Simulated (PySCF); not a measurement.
Isomers of C6H10FO (doublet state), one GFN2-xTB conformer each. Single-point energies are computed at B3LYP/pcH-1 (PySCF, gas phase, no added dispersion term), electronic only. GFN2-xTB treats the open shell by occupation alone, and not every SCF solution was tested for stability.

Task: Rank them by B3LYP/pcH-1 energy, lowest first (kcal/mol).
A. `[CH2:1][CH2:2][O:3][CH2:4][C@H:5]([F:6])[CH:7]=[CH2:8]` (doublet state) with H–C1–C2–O3 180° and 1°, C1–C2–O3–C4 -177°, C2–O3–C4–C5 -178°, O3–C4–C5–F6 -166°, C4–C5–C7–C8 120°
B. `[CH3:1][C:2]([CH2:3][F:4])[CH2:5][C:6]([CH3:7])=[O:8]` (doublet state) with C1–C2–C3–F4 73°, C1–C2–C5–C6 -76°, C2–C5–C6–C7 -96°
C. `[CH3:1][O:2][C@H:3]([F:4])[C@@H:5]1[CH:6][CH2:7][CH2:8]1` (doublet state) with C1–O2–C3–F4 -68°, O2–C3–C5–C6 -76°

Result: B (0.0), C (28.5), A (32.9).

Neighbours under 5.0 kcal/mol apart (CO[C@H](F)[C@@H]1[CH]CC1 and [CH2]COC[C@H](F)C=C) can change places with a better method, another conformer or zero-point energy. GFN2-xTB itself gives, in the same order: 0.0, 14.5, 38.1. Both levels put the same isomer lowest; measured from each level's own lowest isomer, the values differ by up to 14.0 kcal/mol (CO[C@H](F)[C@@H]1[CH]CC1: 14.5 against 28.5).

Timing: 3 timed runs behind this (inputs of 18 atoms) needed 83 s to 1.9 min of wall time each, on one thread of Arm Neoverse V1 (where recorded). Some hosts were shared, so the times are rough.
